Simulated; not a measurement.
Reactions of CH2O2Se (`O=C(O)[SeH]`).

Program: an electronic-structure code. Geometries: PBE0-D4/def2-TZVP. ΔE: electronic, gas phase. CCSD(T)/CBS is the MP2 limit (def2-TZVPP, def2-QZVPP) plus CCSD(T) − MP2 in def2-TZVPP, frozen cores. This one scheme is used for every species. Double bonds are as drawn, so ΔE can hold a change between cis and trans. def2 core potentials past Kr. For Se, Te outer-core shells are correlated without core-valence functions, which leaves a few kJ/mol of doubt a bond. Scalar relativity is left out up to krypton. Each species was taken in one conformer, which may not be the lowest.

| reaction | CCSD/CBS(def2) (kcal/mol) | CCSD(T)/CBS(def2) (kcal/mol) |
| --- | --- | --- |
| `O=C(O)[SeH]` + H₂Se → `[SeH][SeH]` + `O=CO` | -6.6 | -5.8 |
| `O=C(O)[SeH]` → H₂Se + `O=C=O` | -8.2 | -7.8 |
| `O=C(O)[SeH]` + `C[SiH3]` → `O=C(O)C[SiH3]` + H₂Se | -2.6 | -1.8 |
| `O=C(O)[SeH]` + `BCl` → `ClB[SeH]` + `O=CO` | -25.3 | -25.2 |
| `O=C(O)[SeH]` + `FC1C=N1` → `FC1([SeH])C=N1` + `O=CO` | 6.1 | 6.2 |
| `O=C(O)[SeH]` + `[SiH3][TeH]` → `[SeH][SiH2][TeH]` + `O=CO` | -22.3 | -21.8 |
| `O=C(O)[SeH]` + `N=CO` → `N=C[SeH]` + `O=C(O)O` | -1.1 | -0.3 |
| `O=C(O)[SeH]` + `CO/C=C/O` → `CO/C=C\[SeH]` + `O=C(O)O` | -17.6 | -16.8 |

Largest T1 diagnostic: 0.018, for `O=C=O`.

Wall times of runs on species here (3 to 11 atoms): PBE0-D4/def2-TZVPP single point (18 runs), 0.5 to 3.5 s each; PBE0-D4/def2-TZVP vibrational analysis (15 runs), 3.1 to 93 s each. They ran on 2 to 4 threads of various AMD EPYC, Arm Neoverse and Intel Xeon processors (where recorded). Some hosts were shared, so the times are rough. The program was a development build.
